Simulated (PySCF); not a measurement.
Choosing a molecule for a target property.

Species are written as SMILES; each is one conformer at its optimised geometry, gas phase, non-relativistic unless stated. Electronic properties by PySCF.

Dipoles, sizes and rotational constants follow the conformer. The torsions of the flexible species, by atom-mapped SMILES:
- `[CH2:1]=[CH:2]/[CH:3]=[CH:4]/[C:5](=[CH2:6])[O:7][CH3:8]`: C1–C2–C3–C4 180°, C3–C4–C5–C6 180°, C4–C5–O7–C8 180°
- `[CH:1]#[C:2][CH2:3][C:4](=[O:5])[CH:6]([CH3:7])[CH3:8]`: C2–C3–C4–O5 -119°, C3–C4–C6–C7 101°
- `[CH3:1][CH2:2][CH2:3][C:4](=[O:5])[O:6][CH3:7]`: C1–C2–C3–C4 -65°, C2–C3–C4–O5 -60°, C3–C4–O6–C7 -179°
- `[CH3:1]/[N:2]=[CH:3]\[CH2:4][O:5][C:6]([CH3:7])=[S:8]`: N2–C3–C4–O5 -62°, C3–C4–O5–C6 163°, C4–O5–C6–C7 180°
- `[CH3:1][O:2][C:3]1=[CH:4][CH2:5][CH2:6][CH:7]=[CH:8]1`: C1–O2–C3–C4 0°
- `[CH3:1][C:2]([CH3:3])([CH2:4][F:5])[O:6][CH2:7][F:8]`: C1–C2–C4–F5 -58°, C1–C2–O6–C7 -178°, C2–O6–C7–F8 78°
- `[CH3:1][CH2:2][O:3][C@H:4]1[CH2:5][CH2:6][O:7]1`: C1–C2–O3–C4 75°, C2–O3–C4–C5 179°
- `[CH2:1]=[CH:2][CH:3]([O:4][CH3:5])[O:6][CH3:7]`: C1–C2–C3–O4 107°, C2–C3–O4–C5 -73°, C2–C3–O6–C7 175°

The conformers of `CC1=CC(=O)CCC1` aren't listed.

(1) Wanted: smallest rotational constant between 1.2 GHz and 1.4 GHz (GFN2-xTB) and HOMO energy below -6 eV (PBE0/def2-SVPD), at GFN2-xTB geometries. Which candidate meets both?
A. `COC1=CCCC=C1`
B. `C=C/C=C/C(=C)OC`
C. `CCCC(=O)OC`
D. `C#CCC(=O)C(C)C`
E. `C/N=C\COC(C)=S`

(2) Wanted: dipole moment between 1.1 D and 2.3 D (PBE0/def2-SVPD) and static isotropic polarisability above 80 au (PBE0/def2-SVPD), at GFN2-xTB geometries. Which candidate meets both?
A. `C/N=C\COC(C)=S`
B. `C#CCC(=O)C(C)C`
C. `CC(C)(CF)OCF`
D. `COC(=C)/C=C/C=C`

(3) Wanted: lowest singlet excitation between 4 eV and 4.6 eV (TDDFT PBE0/def2-SVPD) and lowest triplet excitation (Tamm–Dancoff) below 7.5 eV (TDA PBE0/def2-SVPD), at GFN2-xTB geometries. Which candidate meets both?
A. `C/N=C\COC(C)=S`
B. `C=C/C=C/C(=C)OC`
C. `CCCC(=O)OC`
D. `C#CCC(=O)C(C)C`
E. `CC1=CC(=O)CCC1`
F. `CCO[C@H]1CCO1`
G. `CC(C)(CF)OCF`

(4) Wanted: electronic spatial extent ⟨r²⟩ about the centre of nuclear charge above 1430 bohr² (PBE0/def2-SVPD) and HOMO–LUMO gap below 6 eV (PBE0/def2-SVPD), at GFN2-xTB geometries. Which candidate meets both?
A. `CCO[C@H]1CCO1`
B. `C/N=C\COC(C)=S`
C. `CC(C)(CF)OCF`
D. `C=CC(OC)OC`
E. `C#CCC(=O)C(C)C`
F. `C=C/C=C/C(=C)OC`
G. `CCCC(=O)OC`

Answers

(1) D. Computed values:
| species | smallest rotational constant | HOMO energy |
| --- | --- | --- |
| C=C/C=C/C(=C)OC | 0.797 GHz | -6.16 eV |
| C/N=C\COC(C)=S | 0.848 GHz | -6.67 eV |
| COC1=CCCC=C1 | 1.169 GHz | -5.90 eV |
| C#CCC(=O)C(C)C | 1.257 GHz | -7.26 eV |
| CCCC(=O)OC | 1.495 GHz | -8.01 eV |

(2) A. Computed values:
```csv
species,dipole moment,static isotropic polarisability
COC(=C)/C=C/C=C,0.99 D,106.6 au
C/N=C\COC(C)=S,1.30 D,94.9 au
CC(C)(CF)OCF,1.97 D,67.8 au
C#CCC(=O)C(C)C,2.59 D,83.3 au
```

(3) D. Computed values:
```
        species  lowest singlet excitation  lowest triplet excitation (Tamm–Dancoff)
 C/N=C\COC(C)=S                    3.41 eV                                   3.02 eV
 CC1=CC(=O)CCC1                    3.73 eV                                   3.23 eV
 C#CCC(=O)C(C)C                    4.37 eV                                   3.78 eV
C=C/C=C/C(=C)OC                    4.75 eV                                   2.59 eV
     CCCC(=O)OC                    5.92 eV                                   5.39 eV
  CCO[C@H]1CCO1                    7.26 eV                                   7.11 eV
   CC(C)(CF)OCF                    8.07 eV                                   7.95 eV
```

(4) F. Computed values:
```csv
species,electronic spatial extent ⟨r²⟩ about the centre of nuclear charge,HOMO–LUMO gap
CCO[C@H]1CCO1,845 bohr²,8.44 eV
C=CC(OC)OC,885 bohr²,7.59 eV
CCCC(=O)OC,905 bohr²,8.18 eV
CC(C)(CF)OCF,1034 bohr²,9.18 eV
C#CCC(=O)C(C)C,1080 bohr²,6.49 eV
C/N=C\COC(C)=S,1426 bohr²,5.17 eV
C=C/C=C/C(=C)OC,1436 bohr²,4.89 eV
```

Run times: 9 timed runs behind this (TDDFT PBE0/def2-SVPD; inputs of 17 to 18 atoms) needed 25 s to 1.9 min of wall time each (median 65 s), on one thread of various AMD EPYC, Arm Neoverse and Intel Xeon processors (where recorded). Some hosts were shared with other jobs, which can slow a run.
